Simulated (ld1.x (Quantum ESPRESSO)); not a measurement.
Pseudopotential generation for H: RRKJ, PBE, scalar-relativistic.

```json
{"Element": "hydrogen (H)", "Generator": "ld1.x (Quantum ESPRESSO) 7.5", "Type": "norm-conserving RRKJ (Kleinman–Bylander form)", "Functional": "PBE", "Relativity": "scalar-relativistic", "Frozen core": "none", "Valence charge": "1", "Reference configuration": "1s1", "Partial waves": "1s (bound): rc 1.40 bohr; 2p channel at 0.05 Ry: rc 1.05 bohr", "Local potential": "all-electron potential smoothed inside 1.25 bohr (lloc = -2)", "Core correction": "none", "rho0": "0.02"}
```

Question: Estimate the cutoffs (Ry, on a coarse ladder) from which the occupation-weighted sum of valence levels, in a spherical-Bessel basis at the reference potential, stays within 10 and 1 mRy of its value at 400 Ry.

Answer: 70 Ry and 90 Ry.

Question: Does the potential have ghost states?

Answer: No extra level below or beside the all-electron valence levels (s, p, d, f tested).

The run behind this took 0.24 s of wall time on one thread (processor not recorded).
